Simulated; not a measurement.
Bk7+, 90 electrons, occupied as [Rn] 5f4.

Method: scalar-relativistic Kohn-Sham, revPBE, spin-polarised, spherical densities, point nucleus; open shells are filled with parallel spins first (spin-orbit coupling, left out, can overturn this in heavy ions); computed with a radial shooting solver on a logarithmic mesh with Libxc functionals.

Energy parts (Ry):
| part | energy |
|---|---|
| total | -64133.9728 |
| kinetic | 77480.1048 |
| electron-nucleus | -163542.4852 |
| Hartree | 22961.8027 |
| exchange-correlation | -1033.3952 |

Orbitals (lengths in bohr, moments of r in powers of bohr; r(max) is where P^2 peaks):
orbital  occ.  eigenvalue (Ry)      <r>      <r^2>   <1/r>    r(max)
1s down     1        -9737.239  0.01257  0.0002237   136.2  0.007333
1s up       1        -9737.239  0.01257  0.0002237   136.2  0.007333
2s up       1        -1864.854  0.05275   0.003321   32.08   0.04435
2s down     1        -1864.852  0.05275   0.003321   32.08   0.04435
2p up       3        -1517.523  0.05000   0.003069   25.86   0.03857
2p down     3        -1517.522  0.05000   0.003069   25.86   0.03857
3s up       1        -484.7715   0.1363    0.02130   11.75    0.1260
3s down     1        -484.7239   0.1363    0.02130   11.75    0.1260
3p up       3        -389.6604   0.1420    0.02341   10.02    0.1303
3p down     3        -389.6099   0.1419    0.02340   10.02    0.1303
3d up       5        -314.4213   0.1295    0.01958   9.235    0.1068
3d down     5        -314.3818   0.1295    0.01958   9.236    0.1068
4s up       1        -133.1691   0.2935    0.09714   5.143    0.2799
4s down     1        -133.1395   0.2935    0.09716   5.142    0.2799
4p up       3        -102.1925   0.3187     0.1153   4.450    0.3020
4p down     3        -102.1684   0.3187     0.1153   4.449    0.3021
4d up       5        -73.55840   0.3297     0.1249   4.017    0.3046
4d down     5        -73.53119   0.3297     0.1249   4.017    0.3046
4f up       7        -44.08007   0.3212     0.1201   3.680    0.2617
4f down     7        -44.03516   0.3211     0.1200   3.680    0.2618
5s up       1        -36.34046   0.5993     0.4010   2.363    0.5734
5s down     1        -36.19191   0.5981     0.3996   2.370    0.5727
5p up       3        -26.48457   0.6757     0.5116   2.025    0.6397
5p down     3        -26.29322   0.6742     0.5096   2.031    0.6387
5d up       5        -16.73957   0.7750     0.6794   1.714    0.7132
5d down     5        -16.51618   0.7738     0.6777   1.718    0.7115
6s up       1        -10.97215    1.234      1.690   1.083     1.168
6s down     1        -10.78728    1.242      1.712   1.074     1.172
6p up       3         -8.19599    1.449      2.334  0.9020     1.360
6p down     3         -8.06494    1.462      2.374  0.8914     1.368
5f up       4         -7.58692    1.007      1.177   1.281    0.8525
5f down     0         -7.36348    1.014      1.197   1.276    0.8510

The highest occupied level is 5f up at -103.23 eV. For comparison, the ionisation energy in NIST's Atomic Spectra Database is 114 eV (theoretical). In exact Kohn-Sham theory the highest level is minus the ionisation energy, but local and semilocal functionals leave it too shallow, through self-interaction and a potential that decays too fast; potentials with the right tail come closer. Spin moment in Bohr magnetons: 4.

The run behind this took 0.37 s of wall time on one thread (processor not recorded).
